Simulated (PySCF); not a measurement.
## Distorted geometries of Ra(NC)2

Ra(NC)2 (singlet). PySCF 2.14.0, RKS PBE0, Ra CRENBL with ECP78, N def2-SVP, C def2-SVP; non-relativistic Hamiltonian with scalar-relativistic core potentials where named; density fitting; no spin-orbit coupling. Relaxed geometry:

```xyz
5

Ra    0.9275    0.0170    0.0000
N    -0.3352   -0.0061    2.2421
C    -0.3448   -0.0063    3.4238
N    -0.3352   -0.0061   -2.2421
C    -0.3448   -0.0063   -3.4238
```

Q: Order these distorted geometries by energy above the relaxed one, lowest first.
A.
```xyz
5

Ra    0.8703   -0.1284    0.1219
N    -0.3803   -0.0472    2.3274
C    -0.3877   -0.0302    3.4624
N    -0.4465    0.0396   -2.2533
C    -0.0884    0.1582   -3.6584
```
B.
```xyz
5

Ra    0.9886    0.0126   -0.0624
N    -0.4490    0.0206    2.2620
C    -0.3284   -0.0151    3.4402
N    -0.2752   -0.0287   -2.1874
C    -0.3686    0.0028   -3.4524
```
C.
```xyz
5

Ra    0.9899    0.0692   -0.0156
N    -0.3441   -0.0267    2.2269
C    -0.3573    0.0161    3.3899
N    -0.3614   -0.0868   -2.1962
C    -0.3598    0.0203   -3.4049
```

A: C (0.08 eV), B (0.47 eV), A (2.62 eV).

Q: Which forces (eV/Å) act in the one that lies 0.08 eV up?

A: 
```
Ra  -0.23 -0.01  0.22
N    0.21 -0.07 -2.30
C   -0.03  0.08  2.06
N    0.05  0.28 -3.12
C    0.00 -0.28  3.14
```
Forces carry noise of the integration grid, about 0.01 to 0.03 eV/Å.

No frequency check is given that shows the relaxed geometry to be a minimum, and it was reached by following one of several unstable modes of a saddle point.

Timing: 5 timed runs behind this (inputs of 5 atoms) took 2.2 to 25 s of wall time each (median 2.3 s), on 2 threads of Arm Neoverse V2. The hosts were shared with other jobs, which can slow a run.
